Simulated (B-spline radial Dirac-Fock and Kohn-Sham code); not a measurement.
The computed values come from an atomic code on a B-spline grid: a relativistic independent-particle model: LDA orbitals of the hole state, radiative multipoles to third order, Auger rates from the Coulomb interaction with a continuum orbital, Dirac-Fock energies. Free neutral atoms.

Question: Order these holes by fluorescence yield, smallest first.
A. Rf L3 (2p3/2)
B. Pb M5 (3d5/2)
C. Cm L3 (2p3/2)
D. Os L2 (2p1/2)
E. Cd M4 (3d3/2)

Answer: E (0.000265), B (0.0287), D (0.311), C (0.476), A (0.544).
